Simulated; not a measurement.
`C[SiH2][AlH][OH]` + `CCl` → `C[SiH2][AlH][CH2]Cl` + H₂O  (formal exchange of groups at the Al–O bond)

Calculated with an electronic-structure code (gas phase, PBE0-D4/def2-TZVP geometries, no zero-point term in ΔE). CBS: MP2 limit from def2 TZ/QZ plus the TZ coupled-cluster correction, frozen cores. This one scheme is used for every species. DFT in def2-TZVPP. B3LYP here is the variant with VWN-RPA as its local correlation; programs differ in this. Each species was taken in one conformer, which may not be the lowest. Close contacts that the SMILES don't draw, and that count in the energies: Cl···Al 2.46 Å in `C[SiH2][AlH][CH2]Cl`.

```json
{"level": "r2SCAN-D4", "ΔE (kJ/mol)": "126.6", "difference from CCSD(T)/CBS": "-0.1"}
{"level": "B3LYP-D4", "ΔE (kJ/mol)": "133.5", "difference from CCSD(T)/CBS": "6.8"}
{"level": "B2PLYP", "ΔE (kJ/mol)": "139.9", "difference from CCSD(T)/CBS": "13.2"}
{"level": "revPBE", "ΔE (kJ/mol)": "128.0", "difference from CCSD(T)/CBS": "1.3"}
{"level": "r2SCAN", "ΔE (kJ/mol)": "128.5", "difference from CCSD(T)/CBS": "1.8"}
{"level": "BHLYP", "ΔE (kJ/mol)": "147.1", "difference from CCSD(T)/CBS": "20.4"}
{"level": "RPA@PBE/def2-TZVPP", "ΔE (kJ/mol)": "127.7", "difference from CCSD(T)/CBS": "1.0"}
{"level": "MP2/def2-TZVPP", "ΔE (kJ/mol)": "130.5", "difference from CCSD(T)/CBS": "3.8"}
{"level": "SCS-MP2/def2-QZVPP", "ΔE (kJ/mol)": "135.8", "difference from CCSD(T)/CBS": "9.1"}
{"level": "CCSD/CBS(def2)", "ΔE (kJ/mol)": "131.8", "difference from CCSD(T)/CBS": "5.1"}
{"level": "CCSD(T)/CBS", "ΔE (kJ/mol)": "126.7", "difference from CCSD(T)/CBS": "0"}
```

Largest T1 diagnostic among the species: 0.012.

From BLYP to BHLYP (50 % exact exchange), in def2-TZVPP and without D4, ΔE moves by +3.1 kJ/mol. Leaving LDA and LC-ωPBE aside and taking each functional with its dispersion term where it has one, the values, not all of them listed here, spread over 23.0 kJ/mol, from revPBE-D4 to B2PLYP. LDA lies −6.7 kJ/mol from PBE without D4.

CCSD(T)/CBS has its own doubt, a few kJ/mol and more with outer-core shells, so smaller differences from it don't rank the levels.

Wall-clock times of runs on species here (3 to 13 atoms): revPBE-D4/def2-TZVPP single point (4 runs), 0.2 to 2.9 s each on 2 to 4 threads; PBE0-D4/def2-TZVPP single point (4 runs), 0.2 to 4.6 s each on 2 to 4 threads; B3LYP-D4/def2-TZVPP single point (4 runs), 0.25 to 7.5 s each on 2 to 4 threads; CCSD(T)/def2-QZVPP single point (2 runs), 1.4 to 28 s each on 2 threads; MP2/def2-QZVPP single point (2 runs), 22 to 32 s each on 2 to 4 threads; CCSD(T)/def2-TZVPP single point (4 runs), 0.3 s to 4.3 min each on 2 to 4 threads. They ran on Arm Neoverse V2 or Intel Xeon Platinum 8488C (where recorded). Some hosts were shared, and the program was a development build.
